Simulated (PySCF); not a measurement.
# What settings do to a single point of La(CH3)3

The sound run of La(CH3)3 (singlet) uses PySCF 2.14.0, RKS B3LYP, La lcecp-1-SVP with ECP46, C def2-SVP, H def2-SVP; non-relativistic Hamiltonian with scalar-relativistic core potentials where named; density fitting; no spin-orbit coupling, grid (50, 194), threshold 1e-8 Eh and 55 cycles, at the relaxed geometry:

```xyz
13

La    0.0000    0.0000   -0.9489
C     2.3086    0.0038    0.0329
H     3.1060    0.2129   -0.7107
H     2.4066    0.7781    0.8197
H     2.5640   -0.9651    0.5063
C    -1.1576    1.9974    0.0329
H    -1.7374    2.5835   -0.7107
H    -1.8771    1.6951    0.8197
H    -0.4461    2.7030    0.5063
C    -1.1510   -2.0012    0.0329
H    -1.3686   -2.7963   -0.7107
H    -0.5294   -2.4732    0.8197
H    -2.1178   -1.7379    0.5063
```

There La1 has a Mulliken charge of 1.09 e and the dipole about the centre of mass is 4.89 D. Each run below changes one thing and starts from free metal ions and neutral atoms unless it says otherwise; with 55 cycles, smearing, a level shift and second-order steps follow where DIIS fails, and their cycles count. Energy shifts count from the sound run. On f atoms grids over 110 angular points are at least (60, 302).

| change | outcome | cycles | energy shift (eV) | largest force component (eV/Å) | charge on La1 (e) | dipole about the centre of mass (D) |
| --- | --- | --- | --- | --- | --- | --- |
| all coordinates × 1.05 | converged | 8 | 0.58 | 1.35 | 1.12 | 5.39 |
| threshold 1e-06 | converged | 7 | 0.0000 | 0.01 | 1.09 | 4.89 |
| grid (15, 26) | converged | 8 | 0.49 | 0.86 | 1.18 | 5.01 |
| start from a density of up to 30 smeared cycles (not counted) | converged | 7 | 0.0000 | 0.01 | 1.09 | 4.89 |

(1) How does the run with this change end: cycle limit 3?

Unsound on purpose, so not properties of the compound: grid (15, 26).

Forces carry noise of the integration grid, about 0.01 to 0.03 eV/Å.

Answers

(1) outcome not converged, cycles 3.

Run times: 7 timed runs behind this (inputs of 13 atoms; 1 unconverged or failed) lasted 1.1 s to 1.8 min of wall time each (median 4.8 s), on 2 threads of AMD EPYC 9R45 (Zen 5). The hosts were shared with other jobs, which can slow a run.
